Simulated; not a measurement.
CH$_{7}$AlBN (`[BH2][Al]([CH3])[NH2]`). The species carries charge 0 and has multiplicity 1.

```tsv
atom	x (Å)	y (Å)	z (Å)
B1	2.1227	-0.2509	0.3960
Al2	0.0141	-0.1383	0.1126
C3	-0.8499	1.1941	-1.0350
N4	-1.0290	-1.3059	0.9520
H5	2.7032	0.3530	1.2571
H6	2.8469	-0.9013	-0.3081
H7	-1.9377	1.0823	-1.0514
H8	-0.6270	2.2126	-0.7002
H9	-0.4940	1.1216	-2.0679
H10	-2.0337	-1.3289	0.8772
H11	-0.7156	-2.0384	1.5677
```

Task: What are the harmonic wavenumbers in cm⁻¹ at PBE0-D4/def2-TZVP (finite differences of forces, unscaled)? (Estimate.)

Result: The calculation gave: 50, 108, 137, 178, 182, 369, 419, 511, 528, 591, 620, 657, 732, 806, 861, 1160, 1215, 1440, 1444, 1571, 2550, 2619, 3032, 3107, 3120, 3602, 3693.

Task: Is this a minimum?

Result: Yes, all 27 modes are real.

Task: Give the ideal-gas thermochemistry at 298.15 K and 1 bar (rigid rotor, harmonic oscillator; point group Cs, symmetry number 1).

Result: Zero-point energy 211.2 kJ/mol; H(298) − E = 234.7 kJ/mol; entropy 357.3 J/(mol·K), of which translation 162.0, rotation 108.2, vibration 87.1; G(298) − E = 128.2 kJ/mol. Modes under 100 cm⁻¹ are hindered rotations or soft bends, so the harmonic entropy is rough.

Task: And at 400, 500, 600, 800 and 1000 K?

Result: 
```tsv
T (K)	H − E (kJ/mol)	S (J/mol/K)	G − E (kJ/mol)
400	247.9	395.1	89.8
500	262.5	427.6	48.6
600	278.3	456.6	4.4
800	313.2	506.5	-92.0
1000	351.2	548.9	-197.7
```

Task: Rotational constants (cm⁻¹)?

Result: 0.1899, 0.1615, 0.09064.

Wall times of runs on this molecule (11 atoms): PBE0-D4/def2-TZVP relaxation, 53 s; PBE0-D4/def2-TZVP vibrational analysis, 2.2 min. They ran on 2 threads of Intel Xeon Platinum 8375C. The hosts were shared with other jobs. The program was a development build.
